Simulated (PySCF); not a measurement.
From one molecule to another.

First species: C7H6N2O.
Cartesian coordinates in Å at the GFN2-xTB level; atoms count from 1:
```xyz
16
C7H6N2O angstrom
N      1.619    2.570    2.220
C      1.702    1.806    1.372
C      1.729    0.849    0.340
N      2.815    0.554   -0.340
O      2.483   -0.388   -1.228
C      1.184   -0.687   -1.106
C      0.618    0.068   -0.114
C     -0.756    0.114    0.384
C     -1.897   -0.068   -0.585
C     -1.586   -1.144    0.399
H      0.792   -1.435   -1.765
H     -0.897    0.816    1.197
H     -1.649   -0.232   -1.622
H     -2.783    0.530   -0.436
H     -2.256   -1.292    1.232
H     -1.126   -2.053    0.042
```

Second species: C4H9NO2.
SMILES: `CNC(=O)COC`

Levels: PBE0/def2-SVPD for dipole moment, HOMO energy, LUMO energy, HOMO–LUMO gap, static isotropic polarisability and electronic spatial extent ⟨r²⟩ about the centre of nuclear charge; TDDFT PBE0/def2-SVPD for lowest singlet excitation; TDA PBE0/def2-SVPD for lowest triplet excitation (Tamm–Dancoff); GFN2-xTB for rotational constant A and rotational constant C. Geometries: GFN2-xTB. Each structure is a single optimised conformer of the isolated species, non-relativistic unless stated; the electronic structure was computed with PySCF and density fitting.

Dipoles, sizes and rotational constants follow the conformer. The torsions of the flexible species, by atom-mapped SMILES:
- `[N:1]#[C:2][c:3]1[n:4][o:5][cH:6][c:7]1[CH:8]1[CH2:9][CH2:10]1`: C6–C7–C8–C9 -36°
- `[CH3:1][NH:2][C:3](=[O:4])[CH2:5][O:6][CH3:7]`: C1–N2–C3–O4 1°, N2–C3–C5–O6 -27°, C3–C5–O6–C7 -77°

```
                                                         property    column X   column Y
                                                    dipole moment      5.43 D     3.15 D
                                                      HOMO energy    -7.76 eV   -7.16 eV
                                                      LUMO energy    -1.73 eV    0.40 eV
                                                    HOMO–LUMO gap     6.03 eV    7.56 eV
                                        lowest singlet excitation     5.20 eV    5.66 eV
                         lowest triplet excitation (Tamm–Dancoff)     3.75 eV    5.16 eV
                                  static isotropic polarisability     89.8 au    65.9 au
electronic spatial extent ⟨r²⟩ about the centre of nuclear charge  1420 bohr²  874 bohr²
                                            rotational constant A   1.941 GHz  4.252 GHz
                                            rotational constant C   0.783 GHz  1.466 GHz
```

(1) Which column belongs to which species?

(2) How does each property change from the first species to the second?

Results:

(1) Column X is the first species and column Y the second. The first has 16 atoms and 70 electrons, the second 16 and 56.

(2) dipole moment -2.28 D; HOMO energy +0.60 eV; LUMO energy +2.13 eV; HOMO–LUMO gap +1.53 eV; lowest singlet excitation +0.46 eV; lowest triplet excitation (Tamm–Dancoff) +1.41 eV; static isotropic polarisability -23.9 au; electronic spatial extent ⟨r²⟩ about the centre of nuclear charge -546 bohr²; rotational constant A +2.311 GHz; rotational constant C +0.683 GHz.

On the first: A dipole of 5.43 D is allowed in Cs, and pure rotational transitions are dipole-allowed. The polarisability is 13.31 Å³ as a volume (1 au = 0.148185 Å³), or 1.28 au for each of the 70 electrons.

On the second: In atomic units the dipole is 1.24 e·bohr (1 au = 2.5417 D). The vertical singlet–triplet gap S1 − T1 is 0.50 eV (TDDFT singlet less Tamm–Dancoff triplet; S1: HOMO→LUMO+1, weight 0.48, beside HOMO→LUMO, weight 0.43; T1: HOMO→LUMO+1, weight 0.50, beside HOMO→LUMO, weight 0.40).

Run times: of two timed runs behind this (TDDFT PBE0/def2-SVPD; inputs of 16 atoms), the shorter needed 31 s of wall time and the longer 82 s, on one thread of Arm Neoverse V1 or Intel Xeon at 2.7 GHz. The hosts were shared with other jobs, which can slow a run.
